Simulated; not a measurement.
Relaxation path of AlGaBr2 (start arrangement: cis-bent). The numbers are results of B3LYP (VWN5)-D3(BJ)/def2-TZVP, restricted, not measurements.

```xyz
4

Al    -1.0505     0.0000    -1.2162
Ga    -1.0505     0.0000     1.2137
Br     1.0462     0.0000    -2.4212
Br     1.0549     0.0000     2.4238
```
Charge 0, spin multiplicity 1.

Energy above the end point at the optimiser's evaluations (trial steps that it rejected included):

(evaluation, kcal/mol): (1, 26.82); (2, 10.71); (3, 5.22); (4, 3.68); (5, 3.30); (6, 2.45); (7, 1.59); (8, 0.71); (9, 0.16); (10, 0.54); (11, 0.07); (12, 0.06); (13, 0.00); (14, 0.00)

Distances along the way (Å):

```
evaluation  Al1–Ga2
----------  -------
1              2.43
3              3.10
6              3.50
8              3.48
11             3.20
14             3.28
```

Outcome: it ends as a complex of AlBr + BrGa (closest contact Al1···Ga2 3.3 Å); not proven a minimum (small imaginary modes left: 16i cm⁻¹) (Cs). Another start of this set ends 7.03 kcal/mol lower at this level ([Al]1<-[Br][Ga]<-[Br]1; C2v).
